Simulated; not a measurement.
An input meant for [Ni(dmso-O)(H2O)5]2+ (C2H16NiO6S²⁺) (charge 2, triplet; scaled by 1.12).

```yaml
crystal:
  periodic: [false, false, false]
  atoms:
    - {symbol: Ni, position_ang: [-0.306937, 0.109805, -1.352277]}
    - {symbol: O, position_ang: [-0.444342, 0.258536, 0.888236]}
    - {symbol: S, position_ang: [0.533983, -0.781751, 1.953681]}
    - {symbol: C, position_ang: [-0.619722, -0.969638, 3.607407]}
    - {symbol: C, position_ang: [2.004322, 0.427771, 2.652417]}
    - {symbol: H, position_ang: [0.039384, -1.574523, 4.468649]}
    - {symbol: H, position_ang: [-0.952911, 0.156821, 4.005006]}
    - {symbol: H, position_ang: [-1.608801, -1.644865, 3.289951]}
    - {symbol: H, position_ang: [1.503964, 1.445729, 3.154521]}
    - {symbol: H, position_ang: [2.715690, 0.699217, 1.675687]}
    - {symbol: H, position_ang: [2.667133, -0.204256, 3.491249]}
    - {symbol: O, position_ang: [-0.496179, 0.118711, -3.685439]}
    - {symbol: H, position_ang: [-0.284614, -0.833778, -4.185438]}
    - {symbol: H, position_ang: [-0.227374, 0.901277, -4.402631]}
    - {symbol: O, position_ang: [1.997635, 0.529749, -1.288017]}
    - {symbol: H, position_ang: [2.141173, 1.618911, -1.304988]}
    - {symbol: H, position_ang: [2.712943, 0.131437, -2.017743]}
    - {symbol: O, position_ang: [-2.570150, -0.423419, -1.350275]}
    - {symbol: H, position_ang: [-3.209791, -0.163994, -2.202258]}
    - {symbol: H, position_ang: [-3.149144, -0.203324, -0.446018]}
    - {symbol: O, position_ang: [-0.428945, 2.431858, -1.082922]}
    - {symbol: H, position_ang: [-0.610770, 2.536656, -0.001943]}
    - {symbol: H, position_ang: [-1.085017, 3.155669, -1.580352]}
    - {symbol: O, position_ang: [-0.046838, -2.188459, -1.632377]}
    - {symbol: H, position_ang: [-0.996794, -2.718982, -1.487473]}
    - {symbol: H, position_ang: [0.722102, -2.815146, -1.166642]}
basis:
  gaussian: {orbitals: STO-3G, fitting: {mean_field: cc-pVTZ-jkfit}, final_grid: {core_spheres: 20, valence_spheres: 16, degree: 47}}
total_charge: 2
magnetization: {spin_polarized: true, initial_magnetization: 2}
hamiltonian: {xc: {name: wB97X-V}}
output: {forces: true}
```

```sh
$ dft run in.yaml --threads 4 --pin off --events-out ev --progress --plain --max-ram 9574MiB
```

**Question.** Predict how the program answers.

**Answer.** The program refused the input.
```
Functional definition: wB97X-V
Error: [file] the basis set cc-pVTZ-JKFIT has no functions for Ni
```

Timing: the run behind this (26 atoms in its input) lasted 0.1 s of wall time on 4 threads of Arm Neoverse V1. The host was shared, so the time is rough. The program was a development build.
